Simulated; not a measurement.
Reaction (substitution at a C–In bond): `C=[CH][InH][F]` + `OCCO` → `C=COCCO` + `[F][InH2]`

Computed with an electronic-structure code on PBE0-D4/def2-TZVP structures; ΔE is electronic, products minus reactants. CCSD(T)/CBS adds triple-zeta CCSD(T) − MP2 to the extrapolated MP2 energy (def2 sets, frozen cores). This one scheme is used for every species. Elements past krypton have def2 core potentials. For In outer-core shells are correlated without core-valence functions, which leaves a few kJ/mol of doubt a bond. One conformer a species, not always the lowest.

`C=[CH][InH][F]`:

```xyz
8

C    -0.066   -0.644    1.262
C    -0.597   -0.615    0.042
In    0.158    0.777   -1.351
F     1.576    1.745   -0.381
H     0.739    0.025    1.553
H    -0.415   -1.340    2.023
H    -1.402   -1.302   -0.206
H     0.006    1.354   -2.942
```

`OCCO`:

```xyz
10

O     1.114    0.385   -1.229
C     0.810   -0.326   -0.056
C    -0.382    0.271    0.655
O    -1.510    0.317   -0.203
H     0.270    0.581   -1.653
H     0.609   -1.387   -0.280
H     1.691   -0.290    0.590
H    -0.171    1.310    0.921
H    -0.598   -0.282    1.578
H    -1.835   -0.579   -0.324
```

`C=COCCO`:

Z-matrix (Å, degrees):
```
C
C 1 1.506
O 1 1.416 2 107.0
H 1 1.097 2 110.5 3 -119.2
H 1 1.097 2 110.8 3 120.0
O 2 1.406 1 112.2 3 62.9
H 2 1.092 1 109.1 3 -178.7
H 2 1.099 1 109.2 3 -61.0
C 3 1.346 1 117.1 2 -177.8
H 6 0.962 2 107.2 1 -55.1
C 9 1.329 3 127.9 1 -1.1
H 9 1.085 3 110.2 1 179.1
H 11 1.081 9 118.6 3 -179.9
H 11 1.081 9 123.6 3 0.1
```

`[F][InH2]`:

Cartesian coordinates in Å:
```
F 1.612 -0.570 -0.448
In -0.177 0.063 0.049
H -1.370 -0.817 -0.787
H -0.064 1.325 1.186
```

| species | CCSD(T)/CBS(def2) energy (Eh) |
| --- | --- |
| `C=[CH][InH][F]` | -368.10800 |
| `OCCO` | -230.04718 |
| `C=COCCO` | -307.32941 |
| `[F][InH2]` | -290.81142 |

Task: Work out ΔE.

Result: ΔE = (-307.32941) + (-290.81142) − (-368.10800) − (-230.04718) = 0.01435 Eh = +37.7 kJ/mol.

Largest T1 diagnostic among the species: 0.016.

In def2-TZVPP, CCSD(T) changes the Hartree–Fock value by +11.6 kJ/mol (the triples alone add +0.3 kJ/mol) and MP2 changes it by +17.2 kJ/mol.

Wall times of runs on species here (4 to 14 atoms): PBE0-D4/def2-TZVPP single point (4 runs), 0.9 to 7 s each on 2 threads, plus one NVIDIA H100 GPU for one of the runs; CCSD(T)/def2-TZVPP single point (4 runs), 4.2 to 11 s each on 2 threads, plus one NVIDIA H100 GPU for 3 of the runs; PBE0-D4/def2-TZVP relaxation (4 runs), 6 to 64 s each on 2 threads, plus one NVIDIA H100 GPU for one of the runs; PBE0-D4/def2-TZVP vibrational analysis (2 runs), 18 s to 4.8 min each on 2 threads. The processor was AMD EPYC 7R13 (where recorded). Some hosts and some GPUs were shared, so the times are rough. The program was a development build.
